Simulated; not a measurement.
Species: Ne8+. Configuration: [He].

Calculated with a radial shooting solver on a logarithmic mesh with Libxc functionals: non-relativistic Kohn-Sham, r2SCAN, spin-polarised, spherical densities, point nucleus; meta-GGA in the generalised Kohn-Sham scheme.

Energy parts (hartree):
part                      energy
total                  -93.90951
kinetic                 93.86718
electron-nucleus      -193.75150
Hartree                 12.04710
exchange-correlation    -6.07230

Orbitals (lengths in bohr, moments of r in powers of bohr; r(90%) holds 90 % of the orbital's charge):
orbital  occ.  eigenvalue (hartree)  r(90%)
1s          2             -41.95286   0.278

The highest occupied level is 1s at -1141.6 eV. The electron density at the nucleus is 596.6 e/bohr^3. Summed over all electrons, <r^2> = 0.06532 bohr^2, which gives a Langevin (diamagnetic) susceptibility term of -0.0517 x 10^-6 cm^3/mol.

The calculation behind this took 0.04 s on one thread (processor not recorded).
